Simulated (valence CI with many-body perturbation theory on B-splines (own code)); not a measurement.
## Forbidden lines of Bk⁴⁸⁺

Computed by valence CI with perturbative core correlation (CI+MBPT): three valence electrons over a frozen Dirac-Fock core [Kr] 4d10, radial functions for each j: 8 s, 8 p, 9 d, 9 f, 6 g, 3 h, 2 i, with the one-electron correlation potential Σ1 (screened to all orders), the two-electron term Σ2, the three-electron term Σ3, Breit, model QED; selected single and double excitations, second order for the rest, scaled by the run's own slope (own B-spline code, finite nucleus).

No measured spectrum was set against this ion. As an estimate, large intervals hold to a few tenths of a per cent, small ones and those within an open d or f shell to about a per cent. Core correlation moves these levels by up to 7200 cm⁻¹, and in measured spectra 5 to 20 % of such shifts remained as error; rates that hang on mixing are uncertain with them. Only levels of the ground parity were solved; by the run's estimate the other parity begins above the list, which can be wrong where configurations are misplaced.

Lines 1 to 50 of 120 in falling wavelength, among levels below 86.093 eV, chosen from the decays that carry over 1 % of a level's rate. Wavelengths and rates use the calculated energies. Electric multipoles are in the length gauge, E1 and E2 with the static RPA response of the core. Weak lines are less certain than strong ones. Lines between different terms over intervals too small for the method are left out, as are lines whose strength nearly cancels. The highest levels of a list are the least certain. Branching is blank where the lifetime is uncertain.

Levels are named by their leading jj configuration (3d3/2^4 stands for four electrons in 3d with j = 3/2), which in mixed levels can hold well under half, so a name can repeat and another be missing. Letters in brackets count levels of one name in rising energy.

```
λ vac (Å)                       Upper                       Lower  Type   A (s⁻¹)  Branch %
     4957   (4f5/2^2 4f7/2) J=9/2 [b]  (4f5/2^2 4f7/2) J=11/2 [b]    M1  5.80e+01       1.3
     3714   (4f5/2^2 4f7/2) J=7/2 [a]   (4f5/2^2 4f7/2) J=9/2 [a]    M1  2.68e+02       1.9
     3293      (4f5/2^2 4f7/2) J=15/2      (4f5/2^2 4f7/2) J=13/2    M1  2.53e+02     100.0
     2475             (4f5/2^3) J=5/2             (4f5/2^3) J=3/2    M1  5.36e+01      95.9
     2341   (4f5/2^2 4f7/2) J=9/2 [b]   (4f5/2^2 4f7/2) J=7/2 [b]    M1  1.07e+03      24.7
     2043       (4f5/2^2 4f7/2) J=1/2   (4f5/2^2 4f7/2) J=3/2 [a]    M1  7.86e+02       1.8
     1996   (4f5/2^2 4f7/2) J=3/2 [b]   (4f5/2^2 4f7/2) J=3/2 [a]    M1  1.06e+03       5.0
     1909   (4f5/2^2 4f7/2) J=3/2 [b]   (4f5/2^2 4f7/2) J=5/2 [a]    M1  3.75e+02       1.8
     1829      (4f5/2^2 4f7/2) J=13/2  (4f5/2^2 4f7/2) J=11/2 [a]    M1  2.68e+03      99.9
     1796  (4f5/2 4f7/2^2) J=11/2 [b]   (4f5/2 4f7/2^2) J=9/2 [a]    M1  9.14e+02       1.5
     1771  (4f5/2^2 4f7/2) J=11/2 [b]      (4f5/2^2 4f7/2) J=13/2    M1  2.80e+02       6.0
     1716   (4f5/2 4f7/2^2) J=7/2 [c]   (4f5/2 4f7/2^2) J=5/2 [b]    M1  1.51e+03       2.5
     1593      (4f5/2 4f7/2^2) J=17/2      (4f5/2 4f7/2^2) J=15/2    M1  1.36e+03       3.5
     1440   (4f5/2 4f7/2^2) J=7/2 [b]   (4f5/2 4f7/2^2) J=9/2 [b]    M1  1.12e+03       1.5
     1291  (4f5/2^2 4f7/2) J=11/2 [b]   (4f5/2^2 4f7/2) J=9/2 [a]    M1  8.54e+02      18.3
     1106   (4f5/2 4f7/2^2) J=7/2 [b]   (4f5/2^2 4f7/2) J=7/2 [c]    M1  4.75e+03       6.4
     1060  (4f5/2 4f7/2^2) J=13/2 [b]  (4f5/2 4f7/2^2) J=13/2 [a]    M1  1.14e+03       2.7
     1055   (4f5/2^2 4f7/2) J=7/2 [c]   (4f5/2^2 4f7/2) J=9/2 [b]    M1  1.23e+03       3.1
     1024   (4f5/2^2 4f7/2) J=9/2 [b]   (4f5/2^2 4f7/2) J=9/2 [a]    M1  1.62e+03      37.2
     1020   (4f5/2^2 4f7/2) J=5/2 [a]             (4f5/2^3) J=5/2    M1  3.54e+03       7.4
    997.2   (4f5/2^2 4f7/2) J=3/2 [a]             (4f5/2^3) J=5/2    M1  2.12e+03       4.8
    986.2   (4f5/2^2 4f7/2) J=7/2 [a]             (4f5/2^3) J=5/2    M1  6.62e+02       4.6
    984.1   (4f5/2 4f7/2^2) J=7/2 [a]   (4f5/2^2 4f7/2) J=5/2 [b]    M1  1.30e+03       1.4
    966.1  (4f5/2 4f7/2^2) J=11/2 [a]  (4f5/2^2 4f7/2) J=11/2 [b]    M1  2.69e+03       3.8
    964.2             (4f5/2^3) J=5/2             (4f5/2^3) J=9/2    E2  2.26e+00       4.0
    945.1   (4f5/2 4f7/2^2) J=7/2 [b]   (4f5/2 4f7/2^2) J=7/2 [a]    M1  4.83e+03       6.5
    899.7  (4f5/2^2 4f7/2) J=11/2 [b]  (4f5/2^2 4f7/2) J=11/2 [a]    M1  7.39e+02      15.8
    879.2   (4f5/2 4f7/2^2) J=9/2 [c]  (4f5/2 4f7/2^2) J=11/2 [a]    M1  6.36e+02          
    869.6   (4f5/2 4f7/2^2) J=3/2 [a]   (4f5/2^2 4f7/2) J=3/2 [b]    M1  1.65e+03       1.4
    865.6   (4f5/2 4f7/2^2) J=3/2 [a]   (4f5/2^2 4f7/2) J=5/2 [b]    M1  6.07e+03       5.3
    863.8   (4f5/2 4f7/2^2) J=9/2 [b]   (4f5/2^2 4f7/2) J=9/2 [b]    M1  1.74e+04      17.2
    854.9   (4f5/2^2 4f7/2) J=7/2 [c]   (4f5/2^2 4f7/2) J=5/2 [b]    M1  1.09e+04      27.1
    849.7   (4f5/2 4f7/2^2) J=9/2 [c]   (4f5/2 4f7/2^2) J=7/2 [a]    M1  7.41e+03          
    848.0  (4f5/2 4f7/2^2) J=13/2 [a]      (4f5/2^2 4f7/2) J=13/2    M1  1.24e+04       8.4
    819.0   (4f5/2 4f7/2^2) J=7/2 [a]   (4f5/2^2 4f7/2) J=7/2 [b]    M1  2.43e+03       2.6
    814.8   (4f5/2 4f7/2^2) J=7/2 [c]   (4f5/2^2 4f7/2) J=7/2 [c]    M1  1.21e+04      20.2
    806.3   (4f5/2 4f7/2^2) J=9/2 [c]   (4f5/2 4f7/2^2) J=9/2 [a]    M1  2.76e+03          
    788.6      (4f5/2 4f7/2^2) J=15/2      (4f5/2^2 4f7/2) J=15/2    M1  2.88e+04      43.3
    777.0  (4f5/2 4f7/2^2) J=11/2 [b]   (4f5/2^2 4f7/2) J=9/2 [b]    M1  1.18e+04      19.5
    772.9   (4f5/2^2 4f7/2) J=7/2 [b]             (4f5/2^3) J=5/2    M1  5.59e+04      96.7
    761.5   (4f5/2^2 4f7/2) J=9/2 [b]  (4f5/2^2 4f7/2) J=11/2 [a]    M1  2.51e+02       5.8
    747.3   (4f5/2 4f7/2^2) J=5/2 [a]   (4f5/2^2 4f7/2) J=3/2 [b]    M1  7.20e+03       9.7
    727.5   (4f5/2^2 4f7/2) J=7/2 [c]   (4f5/2^2 4f7/2) J=7/2 [b]    M1  6.46e+03      16.1
    722.6   (4f5/2^2 4f7/2) J=5/2 [a]             (4f5/2^3) J=3/2    M1  4.44e+04      92.6
    713.1             (4f7/2^3) J=9/2   (4f5/2 4f7/2^2) J=9/2 [b]    M1  1.07e+04          
    710.8   (4f5/2^2 4f7/2) J=3/2 [a]             (4f5/2^3) J=3/2    M1  4.24e+04      95.2
    695.7   (4f5/2 4f7/2^2) J=9/2 [a]   (4f5/2^2 4f7/2) J=7/2 [a]    M1  2.75e+04      21.9
    692.1  (4f5/2^2 4f7/2) J=11/2 [a]             (4f5/2^3) J=9/2    M1  9.04e+04     100.0
    682.0            (4f7/2^3) J=15/2      (4f5/2 4f7/2^2) J=15/2    M1  4.04e+04          
    671.7  (4f5/2 4f7/2^2) J=11/2 [b]  (4f5/2^2 4f7/2) J=11/2 [b]    M1  3.82e+04      63.2
```

Time and hardware: the run behind this took 89 s of wall time on one thread of Intel Xeon at 2.3 GHz. The host was shared with other jobs.
